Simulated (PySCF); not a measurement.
The scaffold NC-X carries different groups X. All species are isolated molecules in the gas phase. Strings in code marks are SMILES.

The numbers are results of PBE-D3(BJ)/def2-TZVP // B3LYP-D3(BJ)/def2-TZVP run with PySCF 2.14.0, not measurements. All candidates: neutral, multiplicity 1. Excitations are Tamm–Dancoff values on a coarser integration grid. The basis has no diffuse functions, so Rydberg states are missing or too high.

The LUMO comes out as -4.77 eV and the T1 excitation (TDA) is 1.29 eV. The S1 excitation (TDA) comes out as 1.86 eV.

Q: Say which member has these values.
A. `N#CC=S`
B. `CNC#N`
C. `CSC#N`
D. `N#CN`

A: A, `N#CC=S`. The others give `CNC#N`: -0.57 eV, 5.38 eV, 5.66 eV; `CSC#N`: -1.88 eV, 4.31 eV, 4.72 eV; `N#CN`: -0.67 eV, 5.76 eV, 6.08 eV
